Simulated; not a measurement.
closo-1,2-C2B6 (C₂H₈B₆). Charge 0, multiplicity 1. Geometry PBE-D4/def2-SVP.

Cartesian coordinates in Å:
```
C 0.581 -1.240 0.197
C -0.742 -0.933 0.701
B 0.420 1.502 0.188
B -0.235 0.974 -1.210
B 0.500 0.142 1.226
B -0.541 -0.698 -0.996
B 1.177 0.027 -0.562
B -1.133 0.563 0.318
H 1.061 -2.215 0.340
H -1.350 -1.656 1.258
H 0.800 2.599 0.519
H -0.491 1.557 -2.235
H 0.904 0.028 2.356
H -1.015 -1.521 -1.740
H 2.282 -0.086 -1.037
H -2.217 0.957 0.677
```

LC-ωPBE has ω = 0.4 bohr⁻¹. B3LYP takes the VWN-RPA correlation.

(1) Estimate the orbital energies around the gap (eV) with HF/STO-3G, PBE-D4/def2-SVP, B3LYP-D4/6-31G, PBE0-D4/def2-TZVP, LC-ωPBE/def2-TZVPD.

Results:

(1) 
```tsv
orbital	HF/STO-3G	PBE-D4/def2-SVP	B3LYP-D4/6-31G	PBE0-D4/def2-TZVP	LC-ωPBE/def2-TZVPD
HOMO−13	-20.25	-14.45	-16.09	-16.46	-19.96
HOMO−12	-18.75	-13.32	-14.83	-15.15	-18.37
HOMO−11	-17.20	-12.03	-13.47	-13.84	-17.00
HOMO−10	-16.58	-11.63	-13.02	-13.38	-16.59
HOMO−9	-15.19	-10.59	-11.81	-12.23	-15.35
HOMO−8	-14.88	-10.41	-11.72	-12.17	-15.33
HOMO−7	-13.78	-9.49	-10.75	-11.07	-14.08
HOMO−6	-13.38	-9.25	-10.48	-10.72	-13.61
HOMO−5	-12.66	-8.78	-9.94	-10.22	-13.09
HOMO−4	-12.38	-8.71	-9.64	-9.98	-12.86
HOMO−3	-10.67	-8.47	-9.39	-9.73	-12.29
HOMO−2	-10.60	-7.52	-8.53	-8.85	-11.56
HOMO−1	-9.87	-7.33	-8.23	-8.50	-11.13
HOMO	-8.78	-6.34	-7.20	-7.49	-10.11
LUMO	4.69	-2.89	-1.93	-2.02	0.09
LUMO+1	8.69	-0.43	0.67	0.22	0.96
LUMO+2	9.83	0.01	1.31	0.26	1.40
LUMO+3	10.47	0.31	1.47	0.84	1.47
LUMO+4	13.34	1.61	2.78	1.71	1.70
LUMO+5	13.48	1.77	3.21	1.79	1.94
```

Cost: 5 timed runs behind this (inputs of 16 atoms) took 1.6 to 28 s of wall time each (median 6.5 s), on 4 threads of Intel Xeon at 2.5 GHz. Of these: PBE-D4/def2-SVP single point, 6 s; B3LYP-D4/6-31G single point, 6.5 s; PBE0-D4/def2-TZVP single point, 15 s; LC-wPBE/def2-TZVPD single point, 28 s. Each time covers all that its run computed. The hosts were shared, so the times are rough. The program was a development build.
